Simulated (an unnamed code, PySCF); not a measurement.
C₄H₈BN, SMILES CC1=CCB1N. Atoms are numbered in the order given.

```xyz
14

C      2.1229     0.5230    -0.0715
C      0.7577    -0.0811    -0.0240
C      0.3597    -1.3785    -0.0054
C     -1.1619    -1.2339     0.0450
B     -0.7543     0.3301     0.0230
N     -1.4723     1.5237     0.0378
H      2.2442     1.1654    -0.9611
H      2.9169    -0.2416    -0.0956
H      2.3030     1.1708     0.8042
H      0.9636    -2.2996    -0.0221
H     -1.7012    -1.6427    -0.8285
H     -1.6405    -1.6328     0.9577
H     -2.4843     1.5570     0.0700
H     -1.0328     2.4366     0.0176
```
Charge 0, spin multiplicity 1.

The structure is a stationary point at B3LYP-D3(BJ)/def2-SVP. The structure was generated by enumeration, and PubChem lists no compound with its InChIKey, so it may never have been made. One conformer was computed; it need not be the lowest.

Two levels are set side by side: PBE-D3(BJ)/def2-SVP (unnamed code) and B3LYP-D3(BJ)/def2-SVP (unnamed code). Each level has its own optimised geometry; the coordinates shown are those of the second. Frequencies come from the Hessian of PySCF at each geometry. Differences are taken from unrounded values.

```csv
quantity,B3LYP-D3(BJ),PBE-D3(BJ),PBE-D3(BJ) minus B3LYP-D3(BJ)
mean bond length (Å),1.258,1.264,0.006
bond C1–C2 (Å),1.494,1.493,0.000
bond C2–C3 (Å),1.357,1.368,0.010
bond C2–B5 (Å),1.568,1.571,0.003
bond C3–C4 (Å),1.529,1.529,0.000
bond C4–B5 (Å),1.616,1.619,0.003
bond B5–N6 (Å),1.393,1.399,0.006
bond C1–H7 (Å),1.104,1.112,0.007
bond C1–H8 (Å),1.103,1.110,0.007
bond C1–H9 (Å),1.104,1.112,0.007
bond C3–H10 (Å),1.102,1.111,0.009
bond C4–H11 (Å),1.105,1.113,0.008
bond C4–H12 (Å),1.105,1.113,0.008
bond N6–H13 (Å),1.013,1.020,0.007
bond N6–H14 (Å),1.013,1.020,0.007
highest harmonic wavenumber (cm⁻¹),3684,3610,-74
mean harmonic wavenumber (cm⁻¹),1426,1390,-37
zero-point energy (kcal/mol),73.41,71.53,-1.88
```

GGA bonds tend to be longer and softer than those of functionals with exact exchange. Differences between two approximate levels are no errors against the true value.
